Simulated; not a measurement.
Compare A (`C=C[Si](F)(F)[SiH3]`) with its isomer B (`F[SiH](F)/C=C\[SiH3]`).

Isolated molecules relaxed with PBE0-D4/def2-TZVP; ΔE leaves out vibrations. CBS: MP2 limit from def2 TZ/QZ plus the TZ coupled-cluster correction, frozen cores. Functionals use def2-TZVPP. Each species was taken in one conformer, which may not be the lowest.

**Question.** Which isomer does CCSD(T)/CBS put lower? Give the gap. (Best estimate.)

**Answer.** Computed: A, by 0.1 kJ/mol. So small a gap doesn't settle the order.

**Question.** Give E(B) − E(A) in kJ/mol with PBE0-D4, MP2/def2-TZVPP, ωB97M-V, r2SCAN-D4, CCSD/def2-TZVPP, CCSD(T)/def2-TZVPP, HF/def2-TZVPP. (Best estimate.)

**Answer.** The calculation gave: PBE0-D4 9.3, MP2/def2-TZVPP -6.7, ωB97M-V -2.1, r2SCAN-D4 5.5, CCSD/def2-TZVPP -0.2, CCSD(T)/def2-TZVPP -0.2, HF/def2-TZVPP -1.9. The order is the other way round with MP2/def2-TZVPP, ωB97M-V, HF/def2-TZVPP.

Largest T1 diagnostic: 0.013.

From PBE to PBE0 (25 % exact exchange), in def2-TZVPP and without D4, E(B) − E(A) moves by −3.5 kJ/mol.

Wall-clock times of runs on species here (12 atoms): PBE0-D4/def2-TZVPP single point (2 runs), 1.6 to 3 s each; PBE0-D4/def2-TZVP relaxation (2 runs), 26 to 27 s each. They ran on one NVIDIA H100 GPU, with 2 threads of AMD EPYC 7R13. The hosts and some GPUs were shared, so the times are rough. The program was a development build.
